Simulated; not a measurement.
Q: The neptunium ion Np3+, configuration [Rn] 5f4. Calculated with a radial shooting solver on a logarithmic mesh with Libxc functionals: Dirac Kohn-Sham, PBEsol, spin-unpolarised, spherical densities, finite nucleus; open shells are shared between the two j in proportion to 2j + 1; Fermi nuclear charge, rms radius 5.7436 fm. Some entries of the table are withheld. Estimate them.

orbital     occ.  eigenvalue (eV)  <r^2> (bohr^2)  <r> (bohr)
1s1/2          2        -118720.6       0.0002543         (1)
2s1/2          2        -22285.63        0.003739     0.05563
2p1/2          2        -21523.80        0.002566     0.04495
2p3/2          4        -17487.28        0.003730     0.05531
3s1/2          2        -5663.554         0.02419      0.1449
3p1/2          2        -5311.281         0.02168      0.1359
3p3/2          4        -4378.695         0.02779      0.1546
3d3/2          4        -3813.283         0.02082      0.1332
3d5/2          6        -3625.065         0.02244      0.1387
4s1/2          2        -1469.796          0.1119      0.3147
4p1/2          2              (2)             (3)      0.3126
4p3/2          4              (4)             (5)      0.3494
4d3/2          4        -807.6887          0.1377      0.3457
4d5/2          6        -762.8331          0.1464      0.3567
4f5/2          6        -424.4755          0.1392      0.3448
4f7/2          8        -412.6748          0.1434      0.3502
5s1/2          2        -346.7244          0.4779      0.6537
5p1/2          2        -283.7475          0.5177      0.6789
5p3/2          4        -224.9546          0.6453      0.7582
5d3/2          4        -132.2567          0.8143         (6)
5d5/2          6        -123.5087          0.8691         (7)
6s1/2          2         -72.5736           2.296       1.435
6p1/2          2         -54.0874           2.838       1.592
6p3/2          4         -44.1744           3.658       1.808
5f5/2    1.71429         -27.4695           2.154       1.334
5f7/2    2.28571         -26.4645           2.266       1.367
6d3/2          0              (8)             (9)       2.452
6d5/2          0             (10)            (11)       2.537
7s1/2          0         -22.0152           11.56       3.229
7p1/2          0         -17.3668           15.22       3.703
7p3/2          0         -15.4993           18.52       4.086

A: 
(1) 1s1/2 <r> (bohr): 0.01345
(2) 4p1/2 eigenvalue (eV): -1309.501
(3) 4p1/2 <r^2> (bohr^2): 0.1114
(4) 4p3/2 eigenvalue (eV): -1064.938
(5) 4p3/2 <r^2> (bohr^2): 0.1387
(6) 5d3/2 <r> (bohr): 0.8467
(7) 5d5/2 <r> (bohr): 0.8747
(8) 6d3/2 eigenvalue (eV): -22.9732
(9) 6d3/2 <r^2> (bohr^2): 6.802
(10) 6d5/2 eigenvalue (eV): -22.0936
(11) 6d5/2 <r^2> (bohr^2): 7.278

Time and hardware: the calculation behind this took 0.3 s of wall time on one thread (processor not recorded).
